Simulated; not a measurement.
Gas-phase electronic energies from the program, PBE0-D4/def2-TZVP geometries. CBS: MP2 limit from def2 TZ/QZ plus the TZ coupled-cluster correction, frozen cores. DFT in def2-TZVPP. B3LYP here is the variant with VWN-RPA as its local correlation; programs differ in this. For Ga outer-core shells are correlated without core-valence functions, which leaves a few kJ/mol of doubt a bond. Scalar relativity is left out up to krypton. Each species was taken in one conformer, which may not be the lowest. Close contacts that the SMILES don't draw, and that count in the energies: Ga···S 2.62 Å in `S[CH2][GaH2]`.

Reaction (formal exchange of groups at the Si–C bond): `[SiH3][SiH2][CH2][GaH2]` + `CC(F)S` → `CC(F)[SiH2][SiH3]` + `S[CH2][GaH2]`

`[SiH3][SiH2][CH2][GaH2]`:

Cartesian coordinates in Å:
```
Si -0.805 -0.158 2.400
Si 0.471 0.312 0.494
C -0.329 -0.316 -1.080
Ga 0.774 0.122 -2.649
H -2.149 0.473 2.281
H -0.150 0.354 3.635
H -0.993 -1.628 2.538
H 1.823 -0.300 0.657
H 0.679 1.788 0.407
H -1.316 0.146 -1.175
H -0.452 -1.399 -0.998
H 1.891 -0.879 -3.115
H 0.554 1.487 -3.393
```

`CC(F)S`:

Z-matrix (Å, degrees):
```
C
C 1 1.506
H 1 1.090 2 110.4
H 1 1.092 2 110.3 3 120.3
H 1 1.092 2 109.7 3 -120.3
F 2 1.384 1 108.6 3 176.4
S 2 1.800 1 114.3 3 -59.2
H 2 1.094 1 111.4 3 58.9
H 7 1.344 2 96.1 1 -45.3
```

`CC(F)[SiH2][SiH3]`:

```xyz
14

C     0.118   -1.643    1.620
C     0.455   -0.374    0.878
F     1.739   -0.497    0.325
Si   -0.751    0.063   -0.536
Si    0.082    1.851   -1.793
H    -0.859   -1.549    2.101
H     0.083   -2.498    0.940
H     0.863   -1.845    2.394
H     0.502    0.468    1.580
H    -2.062    0.422    0.076
H    -0.948   -1.141   -1.391
H     0.391    2.995   -0.893
H     1.320    1.456   -2.514
H    -0.933    2.293   -2.787
```

`S[CH2][GaH2]`:

```xyz
8

S    -0.879    0.582    1.214
C     0.710    0.571    0.284
Ga    0.018   -1.023   -0.653
H    -1.632    1.152    0.258
H     1.483    0.386    1.027
H     0.876    1.529   -0.202
H    -0.913   -0.773   -1.887
H     0.338   -2.424   -0.040
```

```
        level  ΔE (eV)
    r2SCAN-D4     0.36
     B3LYP-D4     0.38
          PBE     0.34
HF/def2-QZVPP     0.51
```

Problem. What does CCSD(T)/CBS give? (Estimate.)

Solution. The program gave: +0.38 eV. The listed levels differ from it by -0.02, 0.00, -0.04, 0.13 eV.

Largest T1 diagnostic among the species: 0.013.

From PBE to PBE0 (25 % exact exchange), in def2-TZVPP and without D4, ΔE moves by +0.05 eV. In def2-TZVPP, CCSD(T) changes the Hartree–Fock value by −0.10 eV (the triples alone add −0.02 eV) and MP2 changes it by −0.08 eV.

CCSD(T)/CBS has its own doubt, a few kJ/mol and more with outer-core shells, so smaller differences from it don't rank the levels.

Wall times of runs on species here (8 to 14 atoms): PBE0-D4/def2-TZVPP single point (4 runs), 3.3 to 7 s each on 2 to 4 threads; r2SCAN-D4/def2-TZVPP single point (4 runs), 5.5 to 10 s each on 2 to 4 threads; B3LYP-D4/def2-TZVPP single point (4 runs), 4.8 to 9 s each on 2 to 4 threads; PBE0-D4/def2-TZVP relaxation (4 runs), 24 to 48 s each on 2 to 4 threads; PBE0-D4/def2-TZVP vibrational analysis (2 runs), 93 s to 4.3 min each on 2 threads; CCSD(T)/def2-TZVPP single point (4 runs), 63 s to 12 min each on 2 to 4 threads. They ran on various Arm Neoverse and Intel Xeon processors. The hosts were shared, so the times are rough. The program was a development build.
